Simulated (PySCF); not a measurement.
**Finite-field polarisability of F⁻ (fluorine, charge -1)**

[Ne], closed-shell 1S. Computed with PySCF 2.14 in def2-TZVPPD, with no relativity, point nucleus. Frozen: 1s2. Energy changes in a uniform field (μhartree):

```
axis  F (au)        HF       MP2      CCSD   CCSD(T)
   x  0.0049  -101.338  -133.740  -124.746  -132.478
   x  0.0098  -405.662  -535.509  -499.482  -530.494
```

Derive α along x at CCSD(T) from the two fields.

With ΔE = −αF²/2 − γF⁴/24, α = −(16 ΔE(F) − ΔE(2F))/(6F²) = 11.03 bohr³.

And the mean polarisability at each level?

HF 8.439, MP2 11.14, CCSD 10.39, CCSD(T) 11.03 bohr³.

The polarisability of an anion needs two sets of diffuse s and p functions; this basis lacks them, so these values show the method and not the converged property.
